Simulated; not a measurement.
Reaction (isomerisation): `CC(C)CCSCCC(C)C` → `CCCCCSCCCCC`

Computed with an electronic-structure code on PBE0-D4/def2-TZVP structures; ΔE is electronic, products minus reactants. CBS: MP2 limit from def2 TZ/QZ plus the TZ coupled-cluster correction, frozen cores. DFT in def2-TZVPP. B3LYP here is the variant with VWN-RPA as its local correlation; programs differ in this. Each species was taken in one conformer, which may not be the lowest.

Q: Is it downhill or uphill in electronic energy at CCSD(T)/CBS, and by how much? (An estimate is asked.)

A: Computed: Uphill: ΔE = +2.5 kcal/mol.

Q: What do these levels give: PBE-D4, r2SCAN-D4, B3LYP-D4, ωB97X-V, B2PLYP, r2SCAN, B3LYP, HF/def2-TZVPP, HF/def2-QZVPP, MP2/def2-QZVPP, SCS-MP2/def2-QZVPP, HF/CBS(def2)? (An estimate is asked.)

A: The calculation gave: PBE-D4 1.5, r2SCAN-D4 1.9, B3LYP-D4 1.7, ωB97X-V 1.7, B2PLYP 1.7, r2SCAN 2.0, B3LYP 0.7, HF/def2-TZVPP 0.3, HF/def2-QZVPP 0.3, MP2/def2-QZVPP 3.3, SCS-MP2/def2-QZVPP 2.6, HF/CBS(def2) 0.3 kcal/mol.

Largest T1 diagnostic among the species: 0.009.

In def2-TZVPP, CCSD(T) changes the Hartree–Fock value by +2.2 kcal/mol (the triples alone add +0.4 kcal/mol) and MP2 changes it by +3.1 kcal/mol. The D4 term adds +1.0 kcal/mol with B3LYP and +0.4 kcal/mol with PBE0; it sums over pairs of atoms, weighted by their polarisabilities, and B3LYP, whose exchange is more repulsive, gets the larger term.

Wall-clock times of runs on species here (33 atoms): PBE0-D4/def2-TZVPP single point (2 runs), 2.3 to 3.4 s each; PBE-D4/def2-TZVPP single point (2 runs), 3.1 to 3.3 s each; MP2/def2-QZVPP single point (2 runs), 7.5 to 11 s each; CCSD(T)/def2-TZVPP single point (2 runs), 1.7 to 1.8 min each. They ran on one NVIDIA H100 GPU, with 11 threads of AMD EPYC 7R13. The hosts were shared, and the program was a development build.
